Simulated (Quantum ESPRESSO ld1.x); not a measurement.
Results of a calculation; reference values are marked as such.
All-electron atom: Ra LXXXVI in [He] 2s1. Code: ld1.x of Quantum ESPRESSO 7.5. Model: scalar-relativistic Kohn-Sham, LDA (Slater exchange, Perdew-Wang correlation), spin-polarised, spherical densities, point nucleus; open shells are filled with parallel spins first.

Unscreened Slater integrals over Kohn-Sham orbitals (eV). They are taken over the spin-up orbitals.

\begin{tabular}{lr}
integral & value \\ \hline
F0(2s,2s) & 419.34 \\
F0(2s,1s) & 598.33 \\
G0(2s,1s) & 65.709 \\
F0(1s,1s) & 1797.6 \\
\end{tabular}

Time and hardware: the calculation behind this needed 0.61 s of wall time on one thread (processor not recorded).
